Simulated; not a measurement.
Input:

Input:
```yaml
crystal:
  periodic: [false, false, false]
  atoms:
    - {symbol: C, position_ang: [1.68921057, -0.38959497, -0.52708370]}
    - {symbol: C, position_ang: [0.75462190, 0.15395693, 0.24251572]}
    - {symbol: C, position_ang: [-0.62612724, 0.49238941, -0.22442466]}
    - {symbol: O, position_ang: [-1.62950208, -0.17134035, 0.54492743]}
    - {symbol: H, position_ang: [1.50020664, -0.61143889, -1.57187190]}
    - {symbol: H, position_ang: [2.67602028, -0.62453304, -0.14926218]}
    - {symbol: H, position_ang: [0.95992023, 0.36218275, 1.28875840]}
    - {symbol: H, position_ang: [-0.72965390, 0.26416257, -1.29209074]}
    - {symbol: H, position_ang: [-0.82542426, 1.55786458, -0.09042587]}
    - {symbol: H, position_ang: [-1.45128369, -1.11802335, 0.50942869]}
basis:
  gaussian:
    orbitals: def2-TZVPD
hamiltonian:
  xc: {name: B97M-V}
output: {forces: true}
```

Problem. What final total energy does it print?

Solution. -193.17203 Eh (B97M-V/def2-TZVPD). The basis has 205 functions.
